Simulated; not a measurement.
Kr+, configuration [Ar] 3d10 4s2 4p5.

Method: scalar-relativistic Kohn-Sham, PBEsol, spin-polarised, spherical densities, finite nucleus; open shells are filled with parallel spins first; Fermi nuclear charge, rms radius 4.1884 fm; computed with a radial shooting solver on a logarithmic mesh with Libxc functionals.

Energy parts (eV):
| part | energy |
|---|---|
| total | -75863.655 |
| kinetic | 77591.917 |
| electron-nucleus | -182636.199 |
| Hartree | 31746.803 |
| exchange-correlation | -2566.176 |

Orbitals (lengths in bohr, moments of r in powers of bohr; r(90%) holds 90 % of the orbital's charge):
orbital,occ.,eigenvalue (eV),r(90%)
1s up,1,-14160.02,0.0742
1s down,1,-14159.94,0.0742
2s up,1,-1875.117,0.284
2s down,1,-1875.069,0.284
2p up,3,-1659.763,0.261
2p down,3,-1659.687,0.261
3s up,1,-275.4432,0.789
3s down,1,-275.3455,0.789
3p up,3,-206.8890,0.825
3p down,3,-206.7780,0.824
3d up,5,-93.3398,0.911
3d down,5,-93.2019,0.909
4s up,1,-34.3870,2.27
4s down,1,-33.5089,2.27
4p up,3,-19.9401,2.75
4p down,2,-19.0897,2.78

The highest occupied level is 4p down at -19.090 eV. Spin moment in Bohr magnetons: 1.

The calculation behind this took 0.21 s of wall time on one thread (processor not recorded).
